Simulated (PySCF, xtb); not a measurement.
Al(H)2(F)(HNMe2) (C₂H₉AlFN), SMILES CNC.[F][AlH2] (of its parts, which are bonded in the computed structure), neutral, multiplicity 1.

GFN2-xTB in xtb at its own geometry gives an orbital gap of 6.64 eV and a dipole moment of 5.70 D.

Geometry optimised at PBE0-D3(BJ)/def2-SVP.

### Question
What does PBE/def2-TZVP in PySCF give? (An estimate is asked for; the answer gives what the named calculation found.)

### Answer
gap 5.64 eV (levels -6.21 and -0.57 eV), dipole 5.46 D.
